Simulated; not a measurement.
Reactions of GeH7NOSi (`[NH2][GeH2][SiH2]O`).

Isolated molecules relaxed with PBE0-D4/def2-TZVP; ΔE leaves out vibrations. CBS: MP2 limit from def2 TZ/QZ plus the TZ coupled-cluster correction, frozen cores. This one scheme is used for every species, atoms too. DFT in def2-TZVPP. Open shells (•) are unrestricted, without spin–orbit coupling. Spin–orbit coupling would lower the free atoms: a little for O, Si; clearly for Ge. Bonds to Ge are less sure, by a few kJ/mol each and by 10 to 20 or more in all where they break to atoms, as the def2 sets lack core-valence functions. Scalar relativity is left out up to krypton. Each species was taken in one conformer, which may not be the lowest. Close contacts that the SMILES don't draw, and that count in the energies: O···B 1.68 Å in `BCO`.

```json
{"reaction": "`[NH2][GeH2][SiH2]O` + `NB1CO1` → `[NH2][GeH2][SiH](N)O` + `B1CO1`", "ωB97M-V (kcal/mol)": "10.0", "r2SCAN-D4 (kcal/mol)": "11.3", "CCSD(T)/CBS(def2) (kcal/mol)": "8.8"}
{"reaction": "`[NH2][GeH2][SiH2]O` + `[NH2][GeH2][OH]` → `[NH2][GeH2][O][GeH2][NH2]` + `O[SiH3]`", "ωB97M-V (kcal/mol)": "-12.0", "r2SCAN-D4 (kcal/mol)": "-10.4", "CCSD(T)/CBS(def2) (kcal/mol)": "-12.2"}
{"reaction": "`[NH2][GeH2][SiH2]O` + `[SiH3]C[SiH2]Cl` → `[NH2][GeH2][CH2][SiH3]` + `O[SiH2][SiH2]Cl`", "ωB97M-V (kcal/mol)": "9.3", "r2SCAN-D4 (kcal/mol)": "9.1", "CCSD(T)/CBS(def2) (kcal/mol)": "7.9"}
{"reaction": "`[NH2][GeH2][SiH2]O` → `[NH2][GeH2][OH]` + `[SiH2]`", "ωB97M-V (kcal/mol)": "70.8", "r2SCAN-D4 (kcal/mol)": "77.5", "CCSD(T)/CBS(def2) (kcal/mol)": "71.6"}
{"reaction": "`[NH2][GeH2][SiH2]O` + `N[Si](O)(O)O` → `[NH2][GeH2][Si](N)(O)O` + `O[SiH2]O`", "ωB97M-V (kcal/mol)": "4.5", "r2SCAN-D4 (kcal/mol)": "5.0", "CCSD(T)/CBS(def2) (kcal/mol)": "4.1"}
{"reaction": "`[NH2][GeH2][SiH2]O` + `BCO` → `O[SiH2]O` + `B[CH2][GeH2][NH2]`", "ωB97M-V (kcal/mol)": "-49.1", "r2SCAN-D4 (kcal/mol)": "-47.9", "CCSD(T)/CBS(def2) (kcal/mol)": "-51.5"}
{"reaction": "`[NH2][GeH2][SiH2]O` → Ge• + 7 H• + N• + O• + Si•", "ωB97M-V (kcal/mol)": "830.4", "r2SCAN-D4 (kcal/mol)": "828.4", "CCSD(T)/CBS(def2) (kcal/mol)": "835.3"}
{"reaction": "`[NH2][GeH2][SiH2]O` + H₂ → `O[SiH2][GeH3]` + NH₃", "ωB97M-V (kcal/mol)": "-4.9", "r2SCAN-D4 (kcal/mol)": "-4.3", "CCSD(T)/CBS(def2) (kcal/mol)": "-4.9"}
{"reaction": "`[NH2][GeH2][SiH2]O` + `[OH][GeH3]` → `O[SiH2][O][GeH3]` + `[NH2][GeH3]`", "ωB97M-V (kcal/mol)": "-27.9", "r2SCAN-D4 (kcal/mol)": "-26.3", "CCSD(T)/CBS(def2) (kcal/mol)": "-28.0"}
{"reaction": "`[NH2][GeH2][SiH2]O` + H–F → `[NH2][GeH2][F]` + `O[SiH3]`", "ωB97M-V (kcal/mol)": "-16.8", "r2SCAN-D4 (kcal/mol)": "-15.8", "CCSD(T)/CBS(def2) (kcal/mol)": "-14.9"}
```

Largest T1 diagnostic: 0.016, for `B1CO1`.

Wall-clock times of runs on species here (2 to 14 atoms): PBE0-D4/def2-TZVPP single point (24 runs), 0.05 to 9.5 s each on 2 to 4 threads, plus one NVIDIA H100 GPU for 3 of the runs; r2SCAN-D4/def2-TZVPP single point (24 runs), 0.2 to 15 s each on 2 to 4 threads, plus one NVIDIA H100 GPU for 3 of the runs; B97M-V/def2-TZVPP single point (18 runs), 0.15 to 17 s each on 2 to 4 threads; CCSD(T)/def2-TZVPP single point (24 runs), 0.1 s to 5.2 min each on 2 to 4 threads, plus one NVIDIA H100 GPU for 4 of the runs; PBE0-D4/def2-TZVP relaxation (24 runs), 0.15 to 68 s each on 2 to 4 threads, plus one NVIDIA H100 GPU for 3 of the runs; PBE0-D4/def2-TZVP vibrational analysis (18 runs), 0.15 s to 3.5 min each on 2 to 4 threads. They ran on various AMD EPYC, Arm Neoverse and Intel Xeon processors (where recorded). Some hosts and some GPUs were shared, and the program was a development build.
